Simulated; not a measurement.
Reaction (ligand exchange at a Ge–F bond): `C[O][GeH]([F])[Cl]` + NH₃ → `C[O][GeH]([NH2])[Cl]` + H–F

Isolated molecules relaxed with PBE0-D4/def2-TZVP; ΔE leaves out vibrations. CBS: MP2 limit from def2 TZ/QZ plus the TZ coupled-cluster correction, frozen cores. This one scheme is used for every species. Functionals use def2-TZVPP. B3LYP here is the variant with VWN-RPA as its local correlation; programs differ in this. For Ge outer-core shells are correlated without core-valence functions, which leaves a few kJ/mol of doubt a bond. Scalar relativity is left out up to krypton. Each species was taken in one conformer, which may not be the lowest.

(1) Is it downhill or uphill in electronic energy at CCSD(T)/CBS, and by how much? (Best estimate.)

(2) What do these levels give: PBE-D4, r2SCAN-D4, B3LYP-D4, B2PLYP, r2SCAN, PBE0, HF/def2-TZVPP, HF/def2-QZVPP, MP2/def2-QZVPP, SCS-MP2/def2-QZVPP, HF/CBS(def2), MP2/CBS(def2)? (Estimate.)

Largest T1 diagnostic among the species: 0.012.

## Answers

(1) Computed: Uphill: ΔE = +43.9 kJ/mol.

(2) The calculation gave: PBE-D4 50.0, r2SCAN-D4 55.9, B3LYP-D4 53.3, B2PLYP 54.6, r2SCAN 57.0, PBE0 50.2, HF/def2-TZVPP 61.8, HF/def2-QZVPP 64.2, MP2/def2-QZVPP 42.5, SCS-MP2/def2-QZVPP 48.2, HF/CBS(def2) 64.5, MP2/CBS(def2) 40.8 kJ/mol.

The D4 term adds −5.7 kJ/mol with B3LYP and −3.2 kJ/mol with PBE0; it sums over pairs of atoms, weighted by their polarisabilities, and B3LYP, whose exchange is more repulsive, gets the larger term. In def2-TZVPP, CCSD(T) changes the Hartree–Fock value by −15.7 kJ/mol (the triples alone add −1.3 kJ/mol) and MP2 changes it by −18.9 kJ/mol. From PBE to PBE0 (25 % exact exchange), in def2-TZVPP and without D4, ΔE moves by −3.5 kJ/mol.

Wall times of runs on species here (2 to 11 atoms): PBE-D4/def2-TZVPP single point (4 runs), 0.2 to 4 s each on 2 to 4 threads; MP2/def2-QZVPP single point (2 runs), 8.5 to 24 s each on 2 to 4 threads, plus one NVIDIA H100 GPU for one of the runs. They ran on AMD EPYC 7R13 or Arm Neoverse V1 (where recorded). Some hosts and some GPUs were shared with other jobs. The program was a development build.
